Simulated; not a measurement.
One change: `Oc1cccnc1` becomes `N#Cc1cccnc1`.

PBE0-D4/def2-TZVP geometries, multiplicity 1. Each molecule was computed in one conformer, which needn't be the lowest.

```tsv
property	`Oc1cccnc1`
HOMO–LUMO gap (PBE/def2-TZVPP) / eV	4.14
zero-point energy (PBE0-D4/def2-TZVP) / kJ/mol	245.4
size of the dipole moment (ωB97M-V/def2-TZVPP) / D	1.29
LUMO energy (PBE0/def2-TZVPP) / eV	-0.82
HOMO energy (ωB97M-V/def2-TZVPP) / eV	-9.01
LUMO energy (ωB97M-V/def2-TZVPP) / eV	1.25
```

(1) What does the change do to each property? (Estimate.)

Answers

(1) The program gave:
```csv
property,`N#Cc1cccnc1`,shift
HOMO–LUMO gap (PBE/def2-TZVPP) / eV,3.71,-0.43
zero-point energy (PBE0-D4/def2-TZVP) / kJ/mol,230.6,-14.8
size of the dipole moment (ωB97M-V/def2-TZVPP) / D,3.97,2.68
LUMO energy (PBE0/def2-TZVPP) / eV,-1.97,-1.15
HOMO energy (ωB97M-V/def2-TZVPP) / eV,-10.23,-1.22
LUMO energy (ωB97M-V/def2-TZVPP) / eV,0.09,-1.16
```

With PBE0 the HOMO falls by 1.22 eV and the LUMO falls by 1.15 eV, so the gap widens by about 0.07 eV. PBE moves the HOMO by -0.69 eV and ωB97M-V by -1.22 eV. Dipoles are sizes alone; their direction can turn.

Positive LUMOs are unbound, so they and the gaps depend on the basis.

Wall times of runs on species here: PBE0-D4/def2-TZVP vibrational analysis (2 runs), 1.7 to 4.6 min each. They ran on 2 to 4 threads of AMD EPYC 7R13 or Intel Xeon, plus one NVIDIA H100 GPU for one of the runs. Shared hosts and GPUs; development build.
